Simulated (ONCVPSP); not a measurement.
## Building the ONCV potential for iron (Fe) (PBEsol, scalar-relativistic).

* Element: iron
* Generator: ONCVPSP 4.0.1
* Type: optimised norm-conserving Vanderbilt (ONCV)
* Functional: PBEsol
* Relativity: scalar-relativistic
* Frozen core: [Ne] 3s2
* Valence charge: 14
* Reference configuration: 3p6 3d6 (charge +2)
* Partial waves: s scattering state at 0.35 Ha: rc 1.15 bohr, ncon 4, nbas 9, qcut 5.6 1/bohr, 1 projector; 3p: rc 1.15 bohr, ncon 4, nbas 7, qcut 10.8 1/bohr, 3 projectors, debl 3.2 Ha; 3d: rc 1.10 bohr, ncon 4, nbas 9, qcut 13.8 1/bohr, 1 projector
* Local potential: polynomial inside 0.80 bohr (lpopt 5, dvloc0 6 Ha)
* Core correction: Teter function, fcfact 2.5, rcfact 1.15

**Question.** Does the generator finish with these settings?

**Answer.** No. ONCVPSP 4.0.1 stopped with "ERROR pspot: first pseudo wave function has node, program will stop": the optimised pseudo-wave of the first projector has a node, so the radial equation cannot be inverted for a potential. It happened in the s channel.

The ONCVPSP run behind this lasted 0.71 s of wall time on one thread (processor not recorded).
